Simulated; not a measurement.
Db+, configuration [Rn] 5f14 6d1 7s2 7p1 (not the ground configuration). All-electron calculation, scalar-relativistic Kohn-Sham, BLYP, spin-polarised, spherical densities, point nucleus; open shells are filled with parallel spins first (spin-orbit coupling, left out, can overturn this in heavy ions). Program: a radial shooting solver on a logarithmic mesh with Libxc functionals.

X-ray form factor f0, the Fourier transform of the density (f0(0) = 104):

sin(theta)/lambda (1/angstrom)  f0 (electrons)
0.05                                   102.585
0.1                                     99.048
0.15                                    94.592
0.2                                     89.892
0.25                                    85.166
0.3                                     80.506
0.4                                     71.733
0.5                                     64.119
0.6                                     57.784
0.8                                     48.194
1                                       41.337
1.25                                    34.994
1.5                                     29.998
2                                       22.151

Run time: the calculation behind this took 0.41 s of wall time on one thread (processor not recorded).
